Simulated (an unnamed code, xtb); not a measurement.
Final energies of SiH2(Me)2 (drawn as C[SiH2]C), multiplicity 1 in kcal/mol relative to the start "every atom displaced at random, sigma 0.10 A", each level at its own relaxed geometry (xtb for GFN2-xTB, else the unnamed code in def2-TZVP; correlated levels with the program's default frozen cores; the unnamed code runs restricted). An optimiser finds the nearest stationary point, so a lower structure may exist.

MP2 started from a stationary point reached with PBE0/def2-TZVP, and so inherits that basin.

The structure taken as zero, at frozen-core MP2/def2-TZVP:

```xyz
11

Si     0.0287    -0.5509    -0.4824
C      1.4632     0.5899    -0.0898
C     -1.4888    -0.0982     0.5204
H      0.4159    -1.9524    -0.1894
H     -0.2899    -0.4663    -1.9286
H      1.2090     1.6273    -0.3167
H      2.3480     0.3264    -0.6721
H      1.7282     0.5325     0.9678
H     -2.3252    -0.7613     0.2919
H     -1.8045     0.9253     0.3085
H     -1.2847    -0.1722     1.5904
```
Charge 0, spin multiplicity 1.

| start | ends at MP2 as | GFN2-xTB | PBE-D3(BJ) | PBE0-D3(BJ) | MP2 |
|---|---|---|---|---|---|
| every atom displaced at random, sigma 0.10 A | same bonds (C2v) | 0.0 | 0.0 | 0.0 | 0.0 |
| positions of Si1 and C3 exchanged | CC[SiH3] (Cs) | -3.3 | 12.4 | 12.5 | [?] |

Task: Estimate the withheld MP2 energies.

Result: 
- positions of Si1 and C3 exchanged, MP2: 12.6
